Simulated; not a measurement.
**Which method gave which barrier?**

Saddle point of CH₄BFO, closed shell (CH₄BFO ([CH3][B]([OH])[F]) → CH₃BO ([CH3][B][O]) + HF; bonds formed: F2–H4; bonds broken: B1–F2, O3–H4), PBE0-D4/def2-TZVP structure:

```
8
angstrom
B -0.4218 0.0421 -0.3686
F 0.6018 -0.8665 -1.5035
O -1.3550 0.1243 -1.2113
H -0.3983 -0.5564 -1.8477
C 0.2613 0.2738 0.9828
H -0.3943 0.8310 1.6534
H 1.1898 0.8329 0.8477
H 0.5165 -0.6811 1.4475
```

Program: an electronic-structure code. Basis: def2-TZVPP, with def2-QZVPP for the basis limit. Cores are frozen in the correlated methods. B3LYP uses VWN-RPA correlation. Extrapolation: Hartree–Fock as exp(−7.88 √X), correlation as X^−2.97. Four methods, as single points on the PBE0-D4 structures, gave these electronic barriers from the start structure: 2.119, 2.401, 2.482, 3.061 eV.

**Question.** The methods were, in alphabetical order, B3LYP-D4, CCSD(T), HF, SPW92. Which gave which? (Judge from chemistry; the calculation decides.)

**Answer.** By the calculation: SPW92 2.119; B3LYP-D4 2.401; CCSD(T) 2.482; HF 3.061 eV. For comparison, CCSD(T) at an estimated basis limit (MP2 extrapolated from triple and quadruple zeta, plus CCSD(T) − MP2 in triple zeta) gives 2.481 eV.

T1 diagnostic: at most 0.015.

Labels in which every atom is bracketed show which atoms are joined, not bond orders.

For scale, one of the runs: CCSD(T)/def2-TZVPP, 180 basis functions, launched by `dft run in.yaml --threads 2 --pin off --events-out ev --progress --plain --max-ram 4352MiB`. The run took 51 s on 2 CPU threads of an Arm Neoverse V1 (shared host), with 1.9 GiB of host memory at its peak.
